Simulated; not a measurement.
Reaction (redistribution): `[CH3][Hf]([F])([F])[F]` + `C[SiH](F)CO` → `[CH3][Hf]([CH3])([F])[F]` + `OC[SiH](F)F`

Calculated with an electronic-structure code (gas phase, PBE0-D4/def2-TZVP geometries, no zero-point term in ΔE). CCSD(T)/CBS is the MP2 limit (def2-TZVPP, def2-QZVPP) plus CCSD(T) − MP2 in def2-TZVPP, frozen cores. Functionals use def2-TZVPP. B3LYP here is the variant with VWN-RPA as its local correlation; programs differ in this. def2 core potentials past Kr. For Hf outer-core shells are correlated without core-valence functions, which leaves a few kJ/mol of doubt a bond. Each species was taken in one conformer, which may not be the lowest.

`[CH3][Hf]([F])([F])[F]`:

Z-matrix (Å, degrees):
```
C
Hf 1 2.202
H 1 1.096 2 111.3
H 1 1.096 2 111.3 3 -120.0
H 1 1.096 2 111.3 3 120.0
F 2 1.902 1 106.2 3 179.7
F 2 1.902 1 106.2 3 -60.3
F 2 1.902 1 106.3 3 59.7
```

`C[SiH](F)CO`:

Z-matrix (Å, degrees):
```
C
Si 1 1.855
H 1 1.093 2 111.3
H 1 1.092 2 110.9 3 120.6
H 1 1.094 2 110.4 3 -120.0
F 2 1.613 1 109.2 3 -60.4
C 2 1.879 1 113.4 3 56.0
H 2 1.485 1 111.8 3 -177.8
O 7 1.422 2 111.7 1 -170.4
H 7 1.095 2 109.9 1 71.4
H 7 1.101 2 110.8 1 -45.5
H 9 0.961 7 108.3 2 52.8
```

`[CH3][Hf]([CH3])([F])[F]`:

```xyz
11

C    -1.083    1.350   -0.497
Hf    0.407    0.325    0.771
C     0.721   -1.639   -0.188
F     2.039    1.306    0.722
F    -0.337    0.054    2.504
H    -2.031    0.799   -0.513
H    -1.304    2.369   -0.158
H    -0.728    1.422   -1.532
H    -0.226   -2.185   -0.275
H     1.416   -2.280    0.368
H     1.126   -1.521   -1.201
```

`OC[SiH](F)F`:

```xyz
9

O    -0.778    1.568    0.049
C    -0.160    0.532   -0.699
Si    0.246   -0.958    0.351
F    -1.072   -1.690    0.843
F     0.981   -0.406    1.654
H    -0.214    1.788    0.796
H     0.746    0.882   -1.217
H    -0.866    0.245   -1.485
H     1.118   -1.962   -0.293
```

```json
{"level": "PBE-D4", "ΔE (kJ/mol)": "91.4", "difference from CCSD(T)/CBS": "12.9"}
{"level": "ωB97M-V", "ΔE (kJ/mol)": "84.6", "difference from CCSD(T)/CBS": "6.1"}
{"level": "PBE", "ΔE (kJ/mol)": "91.1", "difference from CCSD(T)/CBS": "12.6"}
{"level": "PBE0", "ΔE (kJ/mol)": "86.7", "difference from CCSD(T)/CBS": "8.2"}
{"level": "B3LYP", "ΔE (kJ/mol)": "84.4", "difference from CCSD(T)/CBS": "5.9"}
{"level": "MP2/def2-TZVPP", "ΔE (kJ/mol)": "80.2", "difference from CCSD(T)/CBS": "1.7"}
{"level": "SCS-MP2/def2-TZVPP", "ΔE (kJ/mol)": "79.8", "difference from CCSD(T)/CBS": "1.3"}
{"level": "HF/def2-QZVPP", "ΔE (kJ/mol)": "74.0", "difference from CCSD(T)/CBS": "-4.5"}
{"level": "HF/CBS(def2)", "ΔE (kJ/mol)": "73.8", "difference from CCSD(T)/CBS": "-4.7"}
{"level": "MP2/CBS(def2)", "ΔE (kJ/mol)": "78.9", "difference from CCSD(T)/CBS": "0.4"}
{"level": "CCSD(T)/CBS", "ΔE (kJ/mol)": "78.5", "difference from CCSD(T)/CBS": "0"}
```

Largest T1 diagnostic among the species: 0.016.

From PBE to PBE0 (25 % exact exchange), in def2-TZVPP and without D4, ΔE moves by −4.3 kJ/mol. In def2-TZVPP, CCSD(T) changes the Hartree–Fock value by +4.5 kJ/mol (the triples alone add +1.7 kJ/mol) and MP2 changes it by +4.9 kJ/mol.

CCSD(T)/CBS has its own doubt, a few kJ/mol and more with outer-core shells, so smaller differences from it don't rank the levels.

Wall-clock times of runs on species here (8 to 12 atoms): PBE-D4/def2-TZVPP single point (4 runs), 1.5 to 2.6 s each; PBE0-D4/def2-TZVPP single point (4 runs), 1.6 to 3 s each; wB97M-V/def2-TZVPP single point (4 runs), 6.5 to 12 s each; MP2/def2-QZVPP single point (4 runs), 9 to 25 s each; PBE0-D4/def2-TZVP vibrational analysis (2 runs), 71 s to 2.1 min each; CCSD(T)/def2-TZVPP single point (4 runs), 75 s to 4.7 min each. They ran on 4 threads of Arm Neoverse V1 or Arm Neoverse V2. The hosts were shared, so the times are rough. The program was a development build.
